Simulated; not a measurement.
Results of a calculation; reference values are marked as such.
All-electron atom: Fr7+ in [Hg].

Code: a radial shooting solver on a logarithmic mesh with Libxc functionals. Model: scalar-relativistic Kohn-Sham, r2SCAN, spin-polarised, spherical densities, finite nucleus; meta-GGA in the generalised Kohn-Sham scheme; Fermi nuclear charge, rms radius 5.6951 fm.

Energy parts (eV):
total: -659619.68
kinetic: 758856.63
electron-nucleus: -1649686.22
Hartree: 242794.46
exchange-correlation: -11584.55

Orbitals (lengths in bohr, moments of r in powers of bohr; <r^-3> diverges for s and p1/2):
orbital,occ.,eigenvalue (eV),<r^-3>,<r^2>,<1/r>,<r^4>
1s,2,-101512.9,-,0.0003057,111.3,2.627e-07
2s,2,-18673.38,-,0.004599,26.23,0.00003692
2p,6,-15800.92,37610,0.004006,22.51,0.00003198
3s,2,-4682.585,-,0.02944,9.714,0.001308
3p,6,-3869.803,8947,0.03100,8.648,0.001506
3d,10,-3100.509,1039,0.02577,8.063,0.001161
4s,2,-1203.914,-,0.1382,4.207,0.02736
4p,6,-936.7854,2275,0.1593,3.751,0.03718
4d,10,-645.4662,237.9,0.1761,3.382,0.04820
4f,14,-329.8153,51.08,0.1860,3.020,0.06399
5s,2,-307.5130,-,0.6301,1.835,0.5607
5p,6,-228.4887,484.1,0.8013,1.590,0.9239
5d,10,-139.7215,39.73,1.161,1.296,2.041
6s,2,-102.4654,-,2.825,0.8242,11.00

The highest occupied level is 6s at -102.47 eV. For comparison, the ionisation energy in NIST's Atomic Spectra Database is 106 eV (theoretical). In exact Kohn-Sham theory the highest level is minus the ionisation energy, but local and semilocal functionals leave it too shallow, through self-interaction and a potential that decays too fast; potentials with the right tail come closer. Summed over all electrons, <r^2> = 29.46 bohr^2, which gives a Langevin (diamagnetic) susceptibility term of -23.3 x 10^-6 cm^3/mol. The electron density at the nucleus is 4.458e+06 e/bohr^3 (large components only). The density falls to 0.001 e/bohr^3 at r = 2.85 bohr.

Beside tabulated values, note that scalar-relativistic runs lack spin-orbit coupling.

The run behind this took 0.27 s on one thread (processor not recorded).
